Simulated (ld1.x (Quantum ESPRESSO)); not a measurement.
## Plane-wave convergence, PAW potential for Zn

* Element: zinc (Zn)
* Generator: ld1.x (Quantum ESPRESSO) 7.5
* Type: PAW
* Functional: PBEsol
* Relativity: scalar-relativistic
* Frozen core: [Ne] 3s2
* Valence charge: 18
* Reference configuration: 3p6 3d10 4s1 4p0 (charge +1)
* Partial waves: 4s (bound): rcut 1.80, rcutus 1.90 bohr; 4s channel at 0.5 Ry: rcut 1.80, rcutus 1.90 bohr; 3p (bound): rcut 1.40, rcutus 1.50 bohr; 4p (bound, empty): rcut 1.40, rcutus 1.50 bohr; 3d (bound): rcut 1.40, rcutus 1.55 bohr; 3d channel at -1.19 Ry: rcut 1.40, rcutus 1.55 bohr
* Local potential: all-electron potential smoothed inside 1.20 bohr (lloc = -2)
* Core correction: Bessel-smoothed model core, default radius (core density twice the valence density)
* Augmentation charge: BESSEL, radius 1.00 bohr

The pseudo-atom Hamiltonian at the reference potential is diagonalised in spherical Bessel functions j_l(qr) that vanish at 20 bohr, with q² up to the cutoff. All-electron valence levels (Ry): 4s -1.0278, 3p -6.8311, 4p -0.5666, 3d -1.4547.

**Question.** How do the lowest levels (Ry) of each channel move with the cutoff, and are there ghosts?

**Answer.**

```csv
cutoff (Ry),s #1,s #2,p #1,p #2,d #1,d #2,f #1,Σ f·Δε (mRy)
8,-1.0259,-0.2578,-5.6204,-0.3939,-0.2205,-0.0797,-0.0490,19607.8
18,-1.0278,-0.2584,-6.7141,-0.4528,-0.9350,-0.1531,-0.0490,5898.9
30,-1.0278,-0.2585,-6.8241,-0.4756,-1.4060,-0.1645,-0.0490,530.0
50,-1.0279,-0.2585,-6.8305,-0.5433,-1.4540,-0.1660,-0.0490,10.4
70,-1.0279,-0.2585,-6.8311,-0.5648,-1.4546,-0.1660,-0.0490,1.6
110,-1.0279,-0.2585,-6.8311,-0.5664,-1.4547,-0.1660,-0.0490,0.3
400,-1.0279,-0.2585,-6.8312,-0.5666,-1.4547,-0.1660,-0.0490,0.0
```

Result: no extra level below or beside the all-electron valence levels (s, p, d, f tested); 10 mRy is reached at 55 Ry and 1 mRy at 90 Ry.

Test run stopped at test 1 of 7 (negative rho).

The calculation behind this took 0.77 s on one thread (processor not recorded).
